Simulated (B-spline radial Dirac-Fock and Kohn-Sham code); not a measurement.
# Pa⁵⁺: non-radiative channels of the 2p1/2 vacancy

System: the Pa⁵⁺ ion, configuration [Xe] 4f14 5d10 6s2 6p6.

Calculated with a B-spline atomic structure program, using independent-particle rates on relativistic LDA orbitals of the hole state (multipoles up to L = 3, Coulomb Auger matrix elements, transition energies from Dirac-Fock). Kinetic energies are configuration averages from the vacuum level; the two-hole energies are estimated from single-hole states.

```csv
transition,kinetic energy (eV),width (meV),share (%)
L2-L3N2,2226.8,244,6.2
L2-L3N4,2709.7,275,7.0
L2-L3N5,2752.6,68.1,1.7
L2-M1M2,9778.2,137,3.5
L2-M2M2,10117.7,134,3.4
L2-M2M3,10963.4,338,8.6
L2-M2M4,11534.2,155,3.9
L2-M2M5,11691.6,230,5.8
L2-M3M4,12361.2,186,4.7
L2-M4M4,12921.1,136,3.4
L2-M4M5,13088.1,553,14.0
L2-M2N2,13954.9,57.3,1.4
L2-M2N3,14173.6,84.9,2.1
L2-M3N2,14783.0,57.3,1.4
L2-M4N5,15874.7,122,3.1
L2-M5N4,16000.8,89.7,2.3
```

The listed channels hold 72 % of the non-radiative rate. Summed by principal shells, of 3.96 eV in all: LMM 49.3 %, LMN 21.3 %, LLN 17.6 %, LMO 4.2 %, LLO 3.5 %, LNN 2.2 %.
